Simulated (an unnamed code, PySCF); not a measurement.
C₂H₉ClSi₃, SMILES C[Si@@H]1C[SiH2][Si@@H]1Cl.

Geometry: r2SCAN-D4/def2-SVP. The structure was generated by enumeration; whether it is a known compound was not checked.

Vertical ionisation energy (IE) and electron affinity (EA) in eV. Rows of orbital energies are one-electron estimates. Where ΔSCF, EOM or ADC give a negative EA the extra electron is unbound and the value depends on the basis.

```csv
level,IE,EA
"−ε(HOMO), −ε(LUMO), PBE0/def2-TZVP (PySCF)",…,…
"−ε(HOMO), −ε(LUMO), PBE/def2-TZVP (PySCF)",5.98,1.82
"ΔSCF, CAM-B3LYP/def2-SVPD (unnamed code), final states of multiplicity 2 and 2",8.89,-0.61
"ΔSCF, PBE/def2-SVPD (unnamed code), final states of multiplicity 2 and 2",8.55,-0.28
```

**Question.** What belongs in the gaps? (The exact figures need the calculation; the answer reports its results.)

**Answer.** 
- −ε(HOMO), −ε(LUMO), PBE0/def2-TZVP (PySCF), IE: 7.01
- −ε(HOMO), −ε(LUMO), PBE0/def2-TZVP (PySCF), EA: 0.99

**Question.** What vertical singlet–triplet gap does ΔSCF give with CAM-B3LYP/def2-SVPD (unnamed code) and with PBE/def2-SVPD (unnamed code)? (Estimate from the structure and the level; the computed values follow.)

**Answer.** 4.47 and 3.93 eV (triplet above singlet where positive).
